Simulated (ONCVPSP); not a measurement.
# radium (Ra): one change to an ONCV potential, before and after

| Quantity | Value |
| --- | --- |
| Element | Ra |
| Generator | ONCVPSP 4.0.1 |
| Type | optimised norm-conserving Vanderbilt (ONCV) |
| Functional | PBEsol |
| Relativity | scalar-relativistic |
| Frozen core | [Xe] 4f14 5d10 |
| Valence charge | 10 |
| Reference configuration | 6s2 6p6 7s2 |
| Partial waves | 6s+7s: rc 2.55 bohr, ncon 3, nbas 7, qcut 3.6 1/bohr, 2 projectors; 6p: rc 3.50 bohr, ncon 5, nbas 8, qcut 4.6 1/bohr, 3 projectors, debl 2.1 Ha; d scattering state at 0.2 Ha: rc 2.55 bohr, ncon 4, nbas 8, qcut 3.8 1/bohr, local |
| Local potential | the d channel |
| Core correction | Teter function, fcfact 5.5, rcfact 1.3 |

In the d channel the program set the typed energies aside and used 0.050 Ha.

All-electron outer shells of the reference configuration (PBEsol, scalar-relativistic, ld1.x):

| shell | level (eV) | outermost node (bohr) | outermost maximum (bohr) |
| --- | --- | --- | --- |
| 6s | -35.03 | 0.86 | 1.51 |
| 6p | -16.60 | 0.98 | 1.84 |
| 7s | -3.31 | 2.00 | 4.10 |

Change: s: qcut 2.8.

Cutoffs: the cutoffs (Ha) at which the residual kinetic energy of the hardest occupied pseudo-wave falls to 1 and 0.1 mHa per electron; they do not see the model core or the augmentation charge, which bear on the density cutoff. Errors are all-electron minus pseudo energies relative to the spin-unpolarised reference configuration.

Problem. How do hardness, ghosts and transferability respond?

Solution. The potential gets neither clearly harder nor softer (5.0 Ha and 7.6 Ha → 4.1 Ha and 22 Ha); the p channel sets the loose cutoff, while the largest relative change is in s, which becomes softer; of the 4 tests that both files solve, the error grows in 2 and shrinks in 0 by more than 15 % and 0.3 meV (median size 3.8 → 4.8 meV); neither file shows a bound ghost.

| quantity | base | changed |
| --- | --- | --- |
| cutoff, loose | 5.0 Ha | 4.1 Ha |
| cutoff, tight | 7.6 Ha | 22 Ha |
| loose cutoff by channel | s 5.0 Ha, p 4.1 Ha | s 3.6 Ha, p 4.1 Ha |
| bound ghosts | none | none |
| GHOST(+) flags under 300 eV | none | none |
| error for 6s2 6p6 7s1, meV [ΔE 5.47 eV] | -1.3 | -1.5 |
| error for 6s2 6p6 7s0, meV [ΔE 15.55 eV] | -6.3 | -8.2 |
| error for 6s2 6p6 7s1.5, meV [ΔE 2.18 eV] | -0.4 | -0.4 |
| error for 6s2 6p6 6d1 7s0, meV [ΔE 7.09 eV] | -16 | -19 |
| s: phases at 2.59 bohr within 0.05 rad from the reference energy up to (Ha; the scan ends near 5) | 2.7 | 2.0 |
| p: phases at 3.55 bohr within 0.05 rad from the reference energy up to (Ha; the scan ends near 5) | to the end of the scan | to the end of the scan |
| d: phases at 2.59 bohr within 0.05 rad from the reference energy up to (Ha; the scan ends near 5) | 1.8 | 1.8 |
| rms error of d²Exc/dni dnj with the model core, mHa | 0.62 | 0.76 |

Time and hardware: of two timed runs behind this, the shorter needed 6.9 s of wall time and the longer 7.1 s, on one thread (processor not recorded).
